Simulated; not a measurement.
# A barrier at the coupled-cluster level

Start structure (C2H10Si2, singlet), relaxed at PBE0-D4/def2-TZVP:

```csv
atom,x (Å),y (Å),z (Å)
Si1,-0.1384,0.5444,0.0080
C2,1.5477,0.6321,0.8285
C3,0.0323,0.2867,-1.8436
H4,0.5450,-0.6537,-2.0604
H5,-0.8656,1.8257,0.2548
Si6,-1.4064,-1.1863,0.9515
H7,1.4555,0.8043,1.9031
H8,2.1010,-0.2989,0.6821
H9,2.1397,1.4477,0.4049
H10,-0.9453,0.2581,-2.3299
H11,0.6100,1.0985,-2.2934
H12,-1.5813,-0.9923,2.4184
H13,-2.7592,-1.2645,0.3316
H14,-0.7351,-2.5019,0.7443
```

The step: C₂H₁₀Si₂ (C[SiH](C)[SiH3]) → CH₆Si₂ ([CH2][SiH][SiH3]) + CH₄; bonds formed: C2–H4; bonds broken: Si1–C2, C3–H4. Program: an electronic-structure code. Basis: def2-TZVPP and def2-QZVPP. Cores are frozen in the correlated methods. Extrapolation: Hartree–Fock as exp(−7.88 √X), correlation as X^−2.97. Energies below are by CCSD(T) at an estimated basis limit (MP2 extrapolated from triple and quadruple zeta, plus CCSD(T) − MP2 in triple zeta).

(1) What are the electronic barrier and the energy of the step, from the start structure to the end structure? (Judge from chemistry; the value comes from the calculation.)

The T1 diagnostic stays at or below 0.013. The restricted Hartree–Fock reference is unstable towards an unrestricted one at one or more of these structures.

Answers

(1) The calculation gives: Barrier 402.3 kJ/mol; step energy 196.6 kJ/mol (uphill); reverse barrier, their difference, 205.6 kJ/mol. Barrier and step energy count from the start structure, the reverse barrier from the end structure.

The saddle point: One imaginary mode of 1631i cm⁻¹.
| pair | start (Å) | saddle (Å) | end (Å) |
| --- | --- | --- | --- |
| C2–H4 | 3.32 | 1.35 | 1.09 |
| Si1–C2 | 1.88 | 2.20 | 4.25 |
| C3–H4 | 1.09 | 1.72 | 3.27 |

Zero-point energy (harmonic, PBE0-D4): ZPE is 280.7 kJ/mol at the start and 261.6 kJ/mol at the saddle, so the barrier goes from 402.3 to 383.2 kJ/mol.

Labels in which every atom is bracketed show which atoms are joined, not bond orders.

For scale, one of the runs: CCSD(T)/def2-TZVPP, 286 basis functions, launched by `dft run in.yaml --threads 8 --pin off --events-out ev --progress --plain --max-ram 19148MiB`. Time: 80 s of wall clock on 8 CPU threads of an Arm Neoverse V2; the host was shared. Peak host memory: 8.2 GiB.
